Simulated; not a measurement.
The numbers below are computed, except where a source is named.
Ionisation of Bh2+, [Rn] 5f14 6d4 7s1, to Bh3+, [Rn] 5f14 6d4, under several functionals. Scalar-relativistic Kohn-Sham, spin-polarised, spherical densities, point nucleus; open shells are filled with parallel spins first (spin-orbit coupling, left out, can overturn this in heavy ions); a radial shooting solver on a logarithmic mesh with Libxc functionals.

functional,E(Bh2+) (hartree),Exc (hartree),IE (eV),-e(HOMO) (eV),<r> HOMO (bohr),IE error (eV)
"LDA (Slater exchange, VWN5 correlation)",-41548.3064,-606.3753,28.342,22.920,1.962,+1.642
BLYP,-41569.8878,-627.5178,27.853,22.397,1.966,+1.153
exchange-only PBE,-41561.4341,-619.0622,27.544,21.942,1.985,+0.844
"LDA (Slater exchange, Perdew-Wang correlation)",-41548.2618,-606.3302,28.338,22.914,1.963,+1.638
B86b exchange with PBE correlation,-41570.6362,-628.3071,28.099,22.770,1.962,+1.399
"LDA (Slater exchange, Perdew-Zunger correlation)",-41548.2744,-606.3425,28.319,22.883,1.964,+1.619
PBE,-41568.2926,-626.0017,28.080,22.758,1.962,+1.380
PBEsol,-41558.8718,-616.7368,28.147,22.807,1.961,+1.447
exchange-only B88,-41564.0379,-621.6309,27.576,21.968,1.984,+0.876

NIST Atomic Spectra Database: 26.7 eV (semi-empirical). Closest: exchange-only PBE. The Delta-SCF values span 0.80 eV, the total energies 22.37 hartree. The highest occupied level is 6d. Open shells are spherical and high-spin; term and fine-structure splittings are not resolved. Spin-orbit splitting is averaged out at the scalar-relativistic level.

Run times: 18 timed runs behind this needed 0.49 to 0.53 s of wall time each (median 0.51 s), on one thread (processor not recorded).
